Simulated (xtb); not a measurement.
C4H5O2, charge -1, singlet, geometry from GFN2-xTB of the parent state (a state made from the parent by changing its charge); GFN1-xTB (xtb).

Here is a job for xtb.
```
$ xtb mol.xyz --gfn 1 --chrg -1 --uhf 0 --json

# file mol.xyz
11

C      1.36182315     0.52551447     0.45916404
C      0.70063296    -0.10666471    -0.73272174
O      1.27393566    -0.36182335    -1.76372116
C     -0.74481166    -0.41494366    -0.57886742
C     -1.50054092    -0.19828021     0.47260859
O     -1.29395766     0.32130308     1.67269156
H      0.86364187     1.46151697     0.70098248
H      2.41114571     0.70874474     0.24322265
H      1.26937993    -0.13152612     1.32085618
H     -1.18166247    -0.86775905    -1.45663885
H     -2.10495020     0.31943035     2.19871356
```

Output, abridged:

```
   ID    Z sym.   atoms
    1    6 C      1, 2, 4, 5
    2    8 O      3, 6
    3    1 H      7-11

           -------------------------------------------------
          |                Calculation Setup                |
           -------------------------------------------------

           -------------------------------------------------
          |                 G F N 1 - x T B                 |
           -------------------------------------------------

          ...................................................
          :                      SETUP                      :
          :.................................................:
          :  # basis functions                  34          :
          :  # atomic orbitals                  34          :
          :  # shells                           22          :
          :  # electrons                        34          :
          :  # halogen bonds                     0          :
          :  max. iterations                   250          :
          :  Hamiltonian                  GFN1-xTB          :
          :  restarted?                      false          :
          :  GBSA solvation                  false          :
          :  PC potential                    false          :
          :  electronic temp.          300.0000000     K    :
          :  accuracy                    1.0000000          :
          :  -> integral cutoff          0.2500000E+02      :
          :  -> integral neglect         0.1000000E-07      :
          :  -> SCF convergence          0.1000000E-05 Eh   :
          :  -> wf. convergence          0.2000000E-04 e    :
          :  Broyden damping             0.4000000          :
          :  net charge                         -1          :
          :  unpaired electrons                  0          :
          ...................................................

 iter      E             dE          RMSdq      gap      omega  full diag
   1    -20.8224494 -0.208224E+02  0.888E+00    2.09       0.0  T
   2    -20.8881589 -0.657095E-01  0.522E+00    1.11       1.0  T
   3    -20.8860789  0.207996E-02  0.145E+00    1.53       1.0  T
   4    -20.8909193 -0.484031E-02  0.117E-01    1.24       1.0  T
   5    -20.8910003 -0.810533E-04  0.379E-02    1.30       1.0  T
   6    -20.8910086 -0.826689E-05  0.706E-03    1.28       4.3  T
   7    -20.8910090 -0.429654E-06  0.152E-03    1.28      19.8  T
   8    -20.8910090 -0.204528E-07  0.284E-04    1.28     106.3  T
   9    -20.8910090 -0.212101E-09  0.132E-04    1.28     228.4  T
  10    -20.8910090 -0.199758E-09  0.658E-05    1.28     458.3  T

   *** convergence criteria satisfied after 10 iterations ***

         :::::::::::::::::::::::::::::::::::::::::::::::::::::
         ::                     SUMMARY                     ::
         :::::::::::::::::::::::::::::::::::::::::::::::::::::
         :: total energy             -20.667592992636 Eh    ::
         :: gradient norm              0.171515702938 Eh/a0 ::
         :: HOMO-LUMO gap              1.281975134193 eV    ::
         ::.................................................::
         :: SCC energy               -20.891009024250 Eh    ::
         :: -> electrostatic           0.203527940374 Eh    ::
         :: repulsion energy           0.226999950455 Eh    ::
         :: dispersion energy         -0.003583918841 Eh    ::
         :: halogen bond corr.         0.000000000000 Eh    ::
         :: add. restraining           0.000000000000 Eh    ::
         :: total charge              -1.000000000000 e     ::
         :::::::::::::::::::::::::::::::::::::::::::::::::::::

           -------------------------------------------------
          |                Property Printout                |
           -------------------------------------------------

    * Orbital Energies and Occupations

         #    Occupation            Energy/Eh            Energy/eV
      -------------------------------------------------------------
         1        2.0000           -0.5756626             -15.6646
       ...           ...                  ...                  ...
         5        2.0000           -0.4175651             -11.3625
         6        2.0000           -0.3860663             -10.5054
         7        2.0000           -0.3744942             -10.1905
         8        2.0000           -0.3654916              -9.9455
         9        2.0000           -0.3520471              -9.5797
        10        2.0000           -0.3466671              -9.4333
        11        2.0000           -0.3394333              -9.2365
        12        2.0000           -0.3201558              -8.7119
        13        2.0000           -0.3095197              -8.4225
        14        2.0000           -0.2824187              -7.6850
        15        2.0000           -0.2213101              -6.0222
        16        2.0000           -0.1830534              -4.9811
        17        2.0000           -0.0929237              -2.5286 (HOMO)
        18                         -0.0458120              -1.2466 (LUMO)
        19                          0.0517156               1.4073
        20                          0.0667614               1.8167
        21                          0.0745628               2.0290
        22                          0.1133843               3.0853
        23                          0.1150954               3.1319
        24                          0.1368996               3.7252
        25                          0.3302559               8.9867
        26                          0.4104811              11.1698
        27                          0.4388235              11.9410
        28                          0.4545294              12.3684
       ...                                ...                  ...
        34                          1.0119989              27.5379
      -------------------------------------------------------------
                  HL-Gap            0.0471117 Eh            1.2820 eV
             Fermi-level           -0.0693678 Eh           -1.8876 eV

  Mulliken/CM5 charges         n(s)   n(p)   n(d)
     1C    -0.12115 -0.26315   1.010  3.111  0.000
     2C     0.36175  0.38449   1.054  2.584  0.000
     3O    -0.62017 -0.66976   1.737  4.883  0.000
     4C    -0.21774 -0.26457   1.046  3.172  0.000
     5C    -0.13359 -0.11774   1.170  2.963  0.000
     6O    -0.51657 -0.71705   1.681  4.836  0.000
     7H     0.02369  0.08023   0.976  0.000  0.000
     8H    -0.00724  0.04814   1.007  0.000  0.000
     9H     0.02369  0.08023   0.976  0.000  0.000
    10H    -0.03525  0.02547   1.035  0.000  0.000
    11H     0.24257  0.41373   0.757  0.000  0.000

Wiberg/Mayer (AO) data.
largest (>0.10) Wiberg bond orders for each atom

 ---------------------------------------------------------------------------
     #   Z sym  total        # sym  WBO       # sym  WBO       # sym  WBO
 ---------------------------------------------------------------------------
     1   6 C    3.990 --     8 H    0.988     2 C    0.977     7 H    0.974
                             9 H    0.974
     2   6 C    3.864 --     3 O    1.626     4 C    1.136     1 C    0.977
     3   8 O    1.886 --     2 C    1.626
     4   6 C    3.929 --     5 C    1.635     2 C    1.136    10 H    0.970
     5   6 C    2.982 --     4 C    1.635     6 O    1.053    11 H    0.106
     6   8 O    2.087 --     5 C    1.053    11 H    0.913
     7   1 H    1.021 --     1 C    0.974
     8   1 H    1.019 --     1 C    0.988
     9   1 H    1.021 --     1 C    0.974
    10   1 H    1.037 --     4 C    0.970
    11   1 H    1.040 --     6 O    0.913     5 C    0.106
 ---------------------------------------------------------------------------

Topologies differ in total number of bonds
Writing topology from bond orders to xtbtopo.mol

 dipole moment from electron density (au)
     X       Y       Z
   0.1354   0.6498   1.5814  total (Debye):    4.359

           -------------------------------------------------
          | TOTAL ENERGY              -20.667592992636 Eh   |
          | GRADIENT NORM               0.171515702938 Eh/α |
          | HOMO-LUMO GAP               1.281975134193 eV   |
           -------------------------------------------------

normal termination of xtb
```
